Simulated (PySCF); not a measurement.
CH₂O₂, triplet, geometry from GFN2-xTB (a higher spin typed on purpose: for a closed-shell molecule this is an excited state); CCSD/def2-SV(P) (PySCF).

Starting point, a job that works:

PySCF was given this input:
```python
from pyscf import gto, scf, cc

mol = gto.Mole()
mol.atom = '''
    O     0.925012   -0.695889    0.132124
    C    -0.340510   -0.197161    0.155210
    O    -0.730364    0.993807   -0.111213
    H     1.469380   -0.326263   -0.588324
    H    -0.983495   -0.874114   -0.510223
'''
mol.basis = 'def2-sv(p)'
mol.charge = 0
mol.spin = 2
mol.verbose = 4
mol.build()

mf = scf.UHF(mol)
mf.kernel()

mycc = cc.CCSD(mf)
mycc.kernel()
print('E(CCSD) = %.10f' % mycc.e_tot)
```

It converges to -188.93536 Eh.

Edit:
```diff
 mf = scf.UHF(mol)
-mf.kernel()
```

Task: What does the program do after this edit?

Result: The SCF wasn't run ahead of the correlated step. The program accepts it and gives the same energy as the correct input, -188.93536 Eh, so here the slip does no harm.

Edit:
```diff
 mol.atom = '''
-    O     0.925012   -0.695889    0.132124
-    C    -0.340510   -0.197161    0.155210
-    O    -0.730364    0.993807   -0.111213
-    H     1.469380   -0.326263   -0.588324
-    H    -0.983495   -0.874114   -0.510223
+O     1.74801855   -1.31504049    0.24967806
+C    -0.64347138   -0.37257957    0.29330428
+O    -1.38018857    1.87802313   -0.21016207
+H     2.77672558   -0.61654703   -1.11177104
+H    -1.85853691   -1.65183678   -0.96418234
 '''
```

Task: What happens when this is run?

Result: Coordinates in bohr were typed where the program reads ångström. The SCF doesn't converge in 50 cycles, and neither does the CCSD that follows: `UCCSD not converged`.

Edit:
```diff
 mol.charge = 0
-mol.spin = 2
 mol.build()
```

Task: What happens when this is run?

Result: spin was left out for an open shell. The run ends without an error, but with the wrong result: -189.03916 Eh against -188.93536 Eh for the correct input (-65.1 kcal/mol). Signs: electrons (alpha, beta) 12, 12 in place of 13, 11; <S^2> 0.00 in place of 2.01.

Edit:
```diff
 mf = scf.UHF(mol)
+mf.max_cycle = 3
 mf.kernel()
```

Task: Predict the outcome of the edited job.

Result: max_cycle is too small for the SCF. The SCF doesn't converge (`SCF not converged.`), but the job goes on: CCSD converges on the unconverged orbitals and gives -188.93367 Eh against -188.93536 Eh for the correct input.
